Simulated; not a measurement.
One change: `C[N](C)[SnH2][OH]` becomes `CN(C)[CH2][AlH2]`.

PBE0-D4/def2-TZVP geometries, multiplicity 1. Each molecule was computed in one conformer, which needn't be the lowest.

Elements past krypton have def2 core potentials.

```
                                          property  `C[N](C)[SnH2][OH]`
               LUMO energy (B3LYP/def2-TZVPP) / eV                -0.46
size of the dipole moment (ωB97M-V/def2-TZVPP) / D                 1.86
  size of the dipole moment (B3LYP/def2-TZVPP) / D                 1.87
               HOMO energy (B3LYP/def2-TZVPP) / eV                -6.00
             HOMO energy (ωB97M-V/def2-TZVPP) / eV                -8.49
           HOMO–LUMO gap (ωB97M-V/def2-TZVPP) / eV                 9.73
```

Q: What does the change do to each property? (An estimate is asked.)

A: Computed: 
```json
{"property": "LUMO energy (B3LYP/def2-TZVPP) / eV", "`CN(C)[CH2][AlH2]`": "-1.53", "shift": "-1.07"}
{"property": "size of the dipole moment (ωB97M-V/def2-TZVPP) / D", "`CN(C)[CH2][AlH2]`": "0.96", "shift": "-0.90"}
{"property": "size of the dipole moment (B3LYP/def2-TZVPP) / D", "`CN(C)[CH2][AlH2]`": "0.92", "shift": "-0.95"}
{"property": "HOMO energy (B3LYP/def2-TZVPP) / eV", "`CN(C)[CH2][AlH2]`": "-5.90", "shift": "0.10"}
{"property": "HOMO energy (ωB97M-V/def2-TZVPP) / eV", "`CN(C)[CH2][AlH2]`": "-8.41", "shift": "0.08"}
{"property": "HOMO–LUMO gap (ωB97M-V/def2-TZVPP) / eV", "`CN(C)[CH2][AlH2]`": "8.66", "shift": "-1.07"}
```

With PBE0 the HOMO rises by 0.11 eV and the LUMO falls by 1.14 eV, so the gap narrows by about 1.25 eV. PBE moves the HOMO by 0.12 eV and ωB97M-V by 0.08 eV. Dipoles are sizes alone; their direction can turn.

B3LYP here is the variant with VWN-RPA as its local correlation; programs differ in this.

Positive LUMOs are unbound, so they and the gaps depend on the basis.

Wall-clock times of runs on species here (14 to 15 atoms): PBE0-D4/def2-TZVPP single point (2 runs), 1.8 to 2.8 s each on 2 to 4 threads, plus one NVIDIA H100 GPU for one of the runs; PBE0-D4/def2-TZVP vibrational analysis, 5.3 min on 4 threads. They ran on AMD EPYC 7R13 or Intel Xeon Platinum 8488C (where recorded). Some hosts and some GPUs were shared, and the program was a development build.
